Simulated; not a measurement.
Reactions of C2H5AlBF (`B[C](=C)[AlH][F]`).

Calculated with an electronic-structure code (gas phase, PBE0-D4/def2-TZVP geometries, no zero-point term in ΔE). CBS: MP2 limit from def2 TZ/QZ plus the TZ coupled-cluster correction, frozen cores. This one scheme is used for every species. DFT in def2-TZVPP. Elements past krypton have def2 core potentials. For Se, Sn outer-core shells are correlated without core-valence functions, which leaves a few kJ/mol of doubt a bond. Scalar relativity is left out up to krypton. One conformer a species, not always the lowest.

```csv
reaction,ωB97M-V (kcal/mol)
`B[C](=C)[AlH][F]` + `Cl[SiH2][SeH]` → `B[Se][SiH2]Cl` + `C=[CH][AlH][F]`,-16.7
`B[C](=C)[AlH][F]` + `[SiH3]S` → `[F][AlH][S][SiH3]` + `BC=C`,-27.6
`B[C](=C)[AlH][F]` + `N[SiH3]` → `[F][AlH][NH][SiH3]` + `BC=C`,-24.5
`B[C](=C)[AlH][F]` + H–F → `[F][AlH][F]` + `BC=C`,-43.8
`B[C](=C)[AlH][F]` + `CCN[SiH3]` → `BN([SiH3])CC` + `C=[CH][AlH][F]`,-30.8
`B[C](=C)[AlH][F]` + H₂S → `[F][AlH][SH]` + `BC=C`,-26.3
`B[C](=C)[AlH][F]` + `[OH][AlH2]` → `[BH2][AlH][OH]` + `C=[CH][AlH][F]`,12.8
`B[C](=C)[AlH][F]` + CH₃SH → `BC(=C)SC` + `[F][AlH2]`,8.9
`B[C](=C)[AlH][F]` + `C=[CH][SnH3]` → `B[C](=C)[SnH3]` + `C=[CH][AlH][F]`,-1.5
`B[C](=C)[AlH][F]` + PH₃ → `[F][AlH][PH2]` + `BC=C`,-9.6
```

(1) Give the CCSD(T)/CBS values in the same order. (An estimate is asked.)

Largest T1 diagnostic: 0.014, for `[F][AlH][PH2]`.

Answers

(1) The calculation gave: -18.0, -28.3, -25.0, -43.5, -30.8, -26.7, 11.8, 8.5, -1.8, -10.4 kcal/mol.

Wall times of runs on species here (2 to 15 atoms): PBE0-D4/def2-TZVPP single point (24 runs), 0.15 to 10 s each; wB97M-V/def2-TZVPP single point (24 runs), 0.55 to 26 s each; PBE0-D4/def2-TZVP relaxation (24 runs), 0.6 s to 1.7 min each; PBE0-D4/def2-TZVP vibrational analysis (21 runs), 1.2 s to 7.2 min each. They ran on 2 to 4 threads of various AMD EPYC, Arm Neoverse and Intel Xeon processors (where recorded). Some hosts were shared, so the times are rough. The program was a development build.
